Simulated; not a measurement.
Results of a calculation; reference values are marked as such.
Ra58+, 30 electrons, occupied as [Ar] 3d10 4s2.

Code: a radial shooting solver on a logarithmic mesh with Libxc functionals. Model: non-relativistic Kohn-Sham, LB94 model potential, spin-polarised, spherical densities, point nucleus; relativity is left out, which matters for an element this heavy.

Energy parts (eV):
| part | energy |
|---|---|
| kinetic | 554629.13 |
| electron-nucleus | -1193576.64 |
| Hartree | 92192.73 |
(The LB94 potential has no energy functional, so no total or exchange-correlation energy is given.)

Orbitals (lengths in bohr, moments of r in powers of bohr; <r^-3> diverges for s and p1/2; r(max) is where P^2 peaks; r(90%) holds 90 % of the orbital's charge):
orbital  occ.  eigenvalue (eV)      <r>  <r^-3>  r(90%)   r(max)
1s          2        -95200.78  0.01718       -  0.0305  0.01141
2s          2        -19115.24  0.07182       -   0.110  0.06171
2p          6        -18600.41  0.06056   24700  0.0976  0.04777
3s          2        -7066.804   0.1759       -   0.255   0.1656
3p          6        -6824.295   0.1667    5792   0.247   0.1551
3d         10        -6381.452   0.1442    1051   0.221   0.1205
4s          2        -3631.629   0.3349       -   0.471   0.3354

The highest occupied level is 4s at -3631.6 eV. The density falls to 0.001 e/bohr^3 at r = 0.79 bohr.

Cost: the run behind this took 0.19 s of wall time on one thread (processor not recorded).
